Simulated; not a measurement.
# Worked example: the barrier

An elementary step of CH11NOSi, singlet (CH₆Si ([CH3][SiH3]) + H₂O + NH₃ → CH₇NSi ([CH3][SiH2][NH2]) + H₂O + H₂; bonds formed: Si1–N7, H2–H8, H6–O9; bonds broken: Si1–H2, H6–N7, H8–O9). “Start” is the structure reached by relaxing down from the saddle towards the reactants; PBE0-D4/def2-TZVP structures. The saddle:

Si1  (-0.417, -0.979, -0.358)
H2  (0.248, -0.405, 1.358)
H3  (-0.735, -1.424, -1.776)
H4  (-0.236, -2.295, 0.307)
C5  (-1.844, 0.156, 0.047)
H6  (1.340, 0.763, -0.162)
N7  (1.177, -0.150, -0.874)
H8  (0.631, 0.514, 1.305)
O9  (1.163, 1.569, 0.894)
H10  (-2.658, 0.046, -0.672)
H11  (-2.210, -0.044, 1.056)
H12  (-1.496, 1.192, 0.034)
H13  (1.956, -0.789, -0.744)
H14  (1.151, 0.099, -1.858)
H15  (1.931, 1.746, 1.442)
(Å)

Basis: def2-TZVPP and def2-QZVPP; cores frozen in the correlated methods.

Energies in eV:

| quantity | saddle | start |
| --- | --- | --- |
| Hartree–Fock, triple zeta (X = 3) | -12585.50505 | -12588.32248 |
| Hartree–Fock, quadruple zeta (X = 4) | -12585.99402 | -12588.80840 |
| MP2 correlation, X = 3 | -23.42099 | -22.40067 |
| MP2 correlation, X = 4 | -25.04545 | -24.00709 |
| CCSD(T) correlation, X = 3 | -25.58353 | -24.68135 |

Work out the barrier at the basis limit: extrapolate Hartree–Fock as E(X) = E∞ + A exp(−7.88 √X) and the MP2 correlation as E(X) = E∞ + B X^−2.97 (the exponents that Neese and Valeev fitted for def2-TZVPP and QZVPP), then add CCSD(T) − MP2 in triple zeta.

Each step is linear, so take the differences first (saddle − start): Hartree–Fock 2.81743 (X = 3) and 2.81438 (X = 4); MP2 correlation -1.02032 and -1.03836; CCSD(T) correlation -0.90218.
Two points give E∞ = E(4) + w [E(4) − E(3)], with w = 1/(exp(7.88 (2 − √3)) − 1) = 0.1377 for Hartree–Fock and w = 1/((4/3)^2.97 − 1) = 0.7407 for the correlation.
Hartree–Fock: 2.81438 + 0.1377 × (-0.00305) = 2.8140 eV.
MP2 correlation: -1.03836 + 0.7407 × (-0.01804) = -1.0517 eV.
CCSD(T) − MP2: -0.90218 − (-1.02032) = 0.1181 eV.
Sum: 2.8140 + (-1.0517) + 0.1181 = 1.8804 eV, or 43.36 kcal/mol. Plain CCSD(T) in triple zeta gives 1.9152 eV, so the larger basis shifts the result by -0.0348 eV.

No T1 diagnostic of these runs exceeds 0.012.

Labels in which every atom is bracketed show which atoms are joined, not bond orders.

For scale, one of the runs: CCSD(T)/def2-TZVPP, 289 basis functions, launched by `dft run in.yaml --threads 8 --pin off --events-out ev --progress --plain --max-ram 19148MiB`. The run took 2.4 min on 8 CPU threads of an Arm Neoverse V1 (shared host), with 9.1 GiB of host memory at its peak.
